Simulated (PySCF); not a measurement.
CH5Cl2InS, neutral, multiplicity 1. Atoms are numbered in the order given.

```xyz
10

In     0.2341     0.2077    -0.3538
Cl     0.6505     1.8385     1.3246
Cl     1.1726    -1.9090     0.2892
C     -0.2498     0.6630    -2.4081
H      0.6444     1.0685    -2.9013
H     -1.0541     1.4110    -2.4282
H     -0.5692    -0.2559    -2.9181
S     -2.2500    -0.7475     0.7297
H     -2.5450    -1.5260    -0.3387
H     -1.4378    -1.6951     1.2627
```
Charge 0, spin multiplicity 1.

Geometry: B3LYP-D3(BJ)/def2-SVP. The structure was generated by enumeration; whether it is a known compound was not checked. The def2 effective core potentials stand for the cores of In; spin–orbit coupling is left out.

All values below come from PBE/def2-TZVP run with PySCF.

ESP charges are fitted to the potential on shells at 1.4 to 2.0 van der Waals radii. Atomic charges (e):

```json
[
 {"atom": "In1", "Löwdin": "-0.33", "Mulliken": "0.73", "ESP fit": "0.66"},
 {"atom": "Cl2", "Löwdin": "0.04", "Mulliken": "-0.38", "ESP fit": "-0.33"},
 {"atom": "Cl3", "Löwdin": "0.00", "Mulliken": "-0.40", "ESP fit": "-0.37"},
 {"atom": "C4", "Löwdin": "-0.51", "Mulliken": "-0.59", "ESP fit": "-0.71"},
 {"atom": "H5", "Löwdin": "0.14", "Mulliken": "0.16", "ESP fit": "0.21"},
 {"atom": "H6", "Löwdin": "0.13", "Mulliken": "0.15", "ESP fit": "0.19"},
 {"atom": "H7", "Löwdin": "0.13", "Mulliken": "0.15", "ESP fit": "0.17"},
 {"atom": "S8", "Löwdin": "0.24", "Mulliken": "-0.23", "ESP fit": "-0.14"},
 {"atom": "H9", "Löwdin": "0.07", "Mulliken": "0.20", "ESP fit": "0.17"},
 {"atom": "H10", "Löwdin": "0.08", "Mulliken": "0.22", "ESP fit": "0.16"}
]
```
